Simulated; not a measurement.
Program: an electronic-structure code.

Input file:

```yaml
crystal:
  periodic: [false, false, false]
  atoms:
    - { symbol: B, position_ang: [0.007572, -0.141274, -0.046537] }
    - { symbol: O, position_ang: [-0.012191, -0.101823, 1.326216] }
    - { symbol: H, position_ang: [-0.884917, -0.241786, 1.712827] }
    - { symbol: C, position_ang: [1.382526, 0.030284, -0.781292] }
    - { symbol: H, position_ang: [1.820912, -0.956367, -0.978479] }
    - { symbol: H, position_ang: [1.265986, 0.521903, -1.75123] }
    - { symbol: H, position_ang: [2.103911, 0.587764, -0.178196] }
    - { symbol: O, position_ang: [-1.116419, -0.349441, -0.807908] }
    - { symbol: H, position_ang: [-1.923681, -0.47746, -0.2956] }
basis:
  gaussian: { orbitals: "6-31G*" }
hamiltonian:
  xc: r2scanh
  dispersion: d4
md:
  timestep: -0.5
  n_steps: 25
  ensemble: nvt_langevin
  temperature: 500.0
  initial_velocities: maxwell_boltzmann
  seed: 851152
  friction: 0.05
```

Run as:

```bash
$ dft run input.yaml --threads 1 --pin off --max-ram 2048MiB --backend cpu --events-out ev --progress --plain --runs-dir out
```

Does this input run?

The program refused the input.

```
Error: invalid value for `md.timestep`: must be finite and > 0; got -0.5 fs
```

The r2SCANh-D4/6-31G* dynamics run behind this (9 atoms in its input) lasted 0.02 s of wall time on one thread of Arm Neoverse V2. The host was shared, so the time is rough. The program was a development build.
